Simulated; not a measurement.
Calculated with an electronic-structure code (gas phase, PBE0-D4/def2-TZVP geometries, no zero-point term in ΔE). CCSD(T)/CBS adds triple-zeta CCSD(T) − MP2 to the extrapolated MP2 energy (def2 sets, frozen cores). DFT in def2-TZVPP. B3LYP here is the variant with VWN-RPA as its local correlation; programs differ in this. For Ge outer-core shells are correlated without core-valence functions, which leaves a few kJ/mol of doubt a bond. Scalar relativity is left out up to krypton. Each species was taken in one conformer, which may not be the lowest.

Consider the ligand exchange at a Ge–C bond: `BO[C](=C)[GeH3]` + `O[SiH2]S` → `O[SiH2][S][GeH3]` + `BOC=C`.

(1) Is it downhill or uphill in electronic energy at CCSD(T)/CBS, and by how much? (An estimate is asked.)

(2) What do these levels give: PBE-D4, PBE0-D4, B3LYP-D4, ωB97X-V, PBE, r2SCAN, PBE0, MP2/def2-TZVPP, SCS-MP2/def2-TZVPP, CCSD(T)/def2-TZVPP, SCS-MP2/def2-QZVPP, MP2/CBS(def2)? (Estimate.)

Largest T1 diagnostic among the species: 0.014.

Answers

(1) The program gave: Downhill: ΔE = -0.67 eV.

(2) Computed: PBE-D4 -0.70, PBE0-D4 -0.73, B3LYP-D4 -0.72, ωB97X-V -0.70, PBE -0.70, r2SCAN -0.72, PBE0 -0.74, MP2/def2-TZVPP -0.69, SCS-MP2/def2-TZVPP -0.69, CCSD(T)/def2-TZVPP -0.66, SCS-MP2/def2-QZVPP -0.70, MP2/CBS(def2) -0.70 eV.

From PBE to PBE0 (25 % exact exchange), in def2-TZVPP and without D4, ΔE moves by −0.04 eV. In def2-TZVPP, CCSD(T) changes the Hartree–Fock value by +0.17 eV (the triples alone add +0.02 eV) and MP2 changes it by +0.14 eV.

Wall-clock times of runs on species here (7 to 12 atoms): PBE-D4/def2-TZVPP single point (4 runs), 0.85 to 3.9 s each; B3LYP-D4/def2-TZVPP single point (4 runs), 1.1 to 6.5 s each; PBE0-D4/def2-TZVP relaxation (4 runs), 6 to 34 s each; PBE0-D4/def2-TZVP vibrational analysis (2 runs), 33 s to 1.9 min each. They ran on 2 to 4 threads of AMD EPYC 7571 or AMD EPYC 9R45 (where recorded). Some hosts were shared, and the program was a development build.
